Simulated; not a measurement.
The numbers below are computed, except where a source is named.
K4+, 15 electrons, occupied as [Ne] 3s1 3p3 4s1 (not the ground configuration).

Code: a radial shooting solver on a logarithmic mesh with Libxc functionals. Model: scalar-relativistic Kohn-Sham, BLYP, spin-unpolarised, spherical densities, point nucleus.

Energy parts (hartree):
total: -594.80928
kinetic: 598.52980
electron-nucleus: -1377.68340
Hartree: 215.70351
exchange-correlation: -31.35919

Orbitals (lengths in bohr, moments of r in powers of bohr; r(max) is where P^2 peaks):
\begin{tabular}{lrrrr}
orbital & occ. & eigenvalue (hartree) & <r^2> & r(max) \\ \hline
1s & 2 & -132.3909 & 0.008833 & 0.05301 \\
2s & 2 & -15.73207 & 0.1770 & 0.3176 \\
2p & 6 & -13.06261 & 0.1506 & 0.2617 \\
3s & 1 & -3.55428 & 1.499 & 1.021 \\
3p & 3 & -2.88034 & 1.684 & 1.056 \\
4s & 1 & -1.32532 & 7.645 & 2.473 \\
\end{tabular}

The highest occupied level is 4s at -36.064 eV. The density falls to 0.001 e/bohr^3 at r = 3.73 bohr. Summed over all electrons, <r^2> = 15.47 bohr^2, which gives a Langevin (diamagnetic) susceptibility term of -12.3 x 10^-6 cm^3/mol.

The run behind this took 0.09 s (wall time) on one thread (processor not recorded).
